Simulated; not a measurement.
Reactions of `[SiH3]OCS`.

Program: an electronic-structure code. Geometries: PBE0-D4/def2-TZVP. ΔE: electronic, gas phase. CCSD(T)/CBS is the MP2 limit (def2-TZVPP, def2-QZVPP) plus CCSD(T) − MP2 in def2-TZVPP, frozen cores. This one scheme is used for every species. Functionals use def2-TZVPP. def2 core potentials past Kr. For Br, Ge, Te outer-core shells are correlated without core-valence functions, which leaves a few kJ/mol of doubt a bond. Scalar relativity is left out up to krypton. One conformer a species, not always the lowest. Close contacts that the SMILES don't draw, and that count in the energies: O···B 1.68 Å in `BCO`.

| reaction | CCSD(T)/CBS(def2) (kJ/mol) |
| --- | --- |
| `[SiH3]OCS` + `CC(F)S` → `CC(F)S[SiH3]` + `OCS` | ? |
| `[SiH3]OCS` + `CC(C)S` → `CC(C)([SiH3])S` + `OCS` | ? |
| `[SiH3]OCS` + H–F → `FCO[SiH3]` + H₂S | 6 |
| `[SiH3]OCS` + `[CH3][Al]([OH])[OH]` → `[CH3][Al]([OH])[O][SiH3]` + `OCS` | -23 |
| `[SiH3]OCS` + H₂Te → `SC[TeH]` + silanol | ? |
| `[SiH3]OCS` + `C[CH2][GeH3]` → `C[CH]([SiH3])[GeH3]` + `OCS` | 88 |
| `[SiH3]OCS` + `BCO` → `BCO[SiH3]` + `OCS` | 3 |
| `[SiH3]OCS` + `Br[SiH]1BC1` → `[SiH3][C@H]1B[Si@@H]1Br` + `OCS` | 63 |
| `[SiH3]OCS` + `[SiH3]S` → `[SiH3]SCS` + silanol | -39 |

Task: Fill in the missing values. (Estimate.)

Result: the program gave: `[SiH3]OCS` + `CC(F)S` → `CC(F)S[SiH3]` + `OCS`: +36.7 kJ/mol; `[SiH3]OCS` + `CC(C)S` → `CC(C)([SiH3])S` + `OCS`: +100.7 kJ/mol; `[SiH3]OCS` + H₂Te → `SC[TeH]` + silanol: -54.0 kJ/mol.

Largest T1 diagnostic: 0.012, for `[SiH3][C@H]1B[Si@@H]1Br`.

Wall times of runs on species here (2 to 15 atoms): PBE0-D4/def2-TZVPP single point (22 runs), 0.15 to 7.5 s each on 2 to 4 threads, plus one NVIDIA H100 GPU for 2 of the runs; PBE0-D4/def2-TZVP vibrational analysis (19 runs), 1.2 s to 4.9 min each on 2 to 4 threads. They ran on various AMD EPYC, Arm Neoverse and Intel Xeon processors (where recorded). Some hosts and some GPUs were shared with other jobs. The program was a development build.
